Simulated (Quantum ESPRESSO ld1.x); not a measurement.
Results of a calculation; reference values are marked as such.
Question: Coherent X-ray form factor from a spherical all-electron density. Code: ld1.x of Quantum ESPRESSO 7.5. Model: scalar-relativistic Kohn-Sham, revPBE, spin-unpolarised, spherical densities, point nucleus.

| sin(theta)/lambda (1/angstrom) | f0 (electrons) |
|---|---|
| 0.05 | 66.877 |
| 0.1 | 66.512 |
| 0.15 | 65.912 |
| 0.2 | 65.089 |
| 0.25 | 64.059 |
| 0.3 | 62.842 |
| 0.4 | 59.938 |
| 0.5 | 56.575 |
| 0.6 | 52.952 |
| 0.8 | 45.611 |
| 1 | 38.905 |
| 1.25 | 31.969 |
| 1.5 | 26.576 |
| 2 | 19.319 |

The species is in the configuration that NIST lists as its ground one. Which atom or ion scatters so?

Answer: The californium ion Cf31+, [Kr] 4d10 4f14 5s2 5p5. Extrapolating in s^2 from the first two rows gives f0(0) = 67.0, near the electron count 67; among species with that count, the fall with angle is slower the higher Z, and the table is that of Z = 98; from so few rows the species is fixed only to a neighbour or two.

Cost: the run behind this took 0.79 s of wall time on one thread of Intel Xeon at 2.6 GHz. The host was shared with other jobs, which can slow a run.
